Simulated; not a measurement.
Reactions of C$_{3}$HNO, SMILES `N#CC=C=O`.

Isolated molecules relaxed with PBE0-D4/def2-TZVP; ΔE leaves out vibrations. CCSD(T)/CBS adds triple-zeta CCSD(T) − MP2 to the extrapolated MP2 energy (def2 sets, frozen cores). This one scheme is used for every species, atoms too. No spin–orbit coupling; open shells (•) take unrestricted orbitals. Spin–orbit coupling would lower the free atoms: a little for C, O. Each species was taken in one conformer, which may not be the lowest.

(1) Order these by ΔE at CCSD(T)/CBS, lowest first. (Best estimate.)
A. `N#CC=C=O` + H₂ → `C=C=O` + `C#N`
B. `N#CC=C=O` + `CCCC` → `CCC(C)C#N` + `C=C=O`
C. `N#CC=C=O` + H–F → `O=C=CF` + `C#N`
D. `N#CC=C=O` + `[SiH3]N[SiH3]` → `N#C[SiH2]N[SiH3]` + `C=C=O`
E. `N#CC=C=O` → 3 C• + H• + N• + O•

Largest T1 diagnostic: 0.017, for `N#CC=C=O`.

Results:

(1) D (-0.71 eV), A (-0.39 eV), B (-0.20 eV), C (+1.46 eV), E (+31.37 eV).

Wall times of runs on species here: PBE0-D4/def2-TZVP vibrational analysis (10 runs), 0.15 s to 4.7 min each. They ran on 2 to 4 threads of various AMD EPYC and Arm Neoverse processors (where recorded), plus one NVIDIA H100 GPU for one of the runs. Some shared hosts and GPUs; development build.
